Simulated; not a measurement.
Isoelectronic series with 53 electrons, all held in the configuration [Kr] 4d10 5s2 5p5, which need not be the ground one along the series. Calculated with a radial shooting solver on a logarithmic mesh with Libxc functionals: scalar-relativistic Kohn-Sham, r2SCAN, spin-polarised, spherical densities, finite nucleus; open shells are filled with parallel spins first (spin-orbit coupling, left out, can overturn this in heavy ions); meta-GGA in the generalised Kohn-Sham scheme; Fermi nuclear charge, rms radius of each element as measured or else 0.836 A^(1/3) + 0.57 fm. Total energies (hartree) and mean radii <r> (bohr):

| ion | E (hartree) | 5p down | 5p up | 5s down |
|---|---|---|---|---|
| I | -7117.11998 | 2.477 | 2.450 | 1.985 |
| Ba3+ | -8134.3709 | 1.834 | 1.828 | 1.613 |
| Pr6+ | -9229.9177 | 1.515 | 1.512 | 1.376 |
| Sm9+ | -10404.9710 | 1.307 | 1.305 | 1.206 |
| Tb12+ | -11661.1465 | 1.155 | 1.154 | 1.077 |
| Er15+ | -13000.0917 | 1.038 | 1.038 | 0.9743 |
| Lu18+ | -14423.8845 | 0.9447 | 0.9443 | 0.8900 |
| W21+ | -15934.8254 | 0.8674 | 0.8670 | 0.8193 |
| Ir24+ | -17535.3201 | 0.8022 | 0.8019 | 0.7588 |
| Hg27+ | -19228.1458 | 0.7463 | 0.7461 | 0.7064 |
| Bi30+ | -21016.4360 | 0.6978 | 0.6977 | 0.6603 |
| Rn33+ | -22903.3776 | 0.6552 | 0.6551 | 0.6195 |
| Ac36+ | -24893.6021 | 0.6175 | 0.6174 | 0.5829 |
| U39+ | -26990.2714 | 0.5837 | 0.5837 | 0.5499 |
| Am42+ | -29199.5506 | 0.5534 | 0.5533 | 0.5200 |
| Cf45+ | -31527.4408 | 0.5259 | 0.5259 | 0.4926 |
| Md48+ | -33978.9251 | 0.5009 | 0.5009 | 0.4674 |
| Rf51+ | -36561.8244 | 0.4780 | 0.4780 | 0.4440 |

Run times: 18 timed runs behind this needed 0.18 to 0.2 s of wall time each (median 0.19 s), on one thread (processor not recorded).
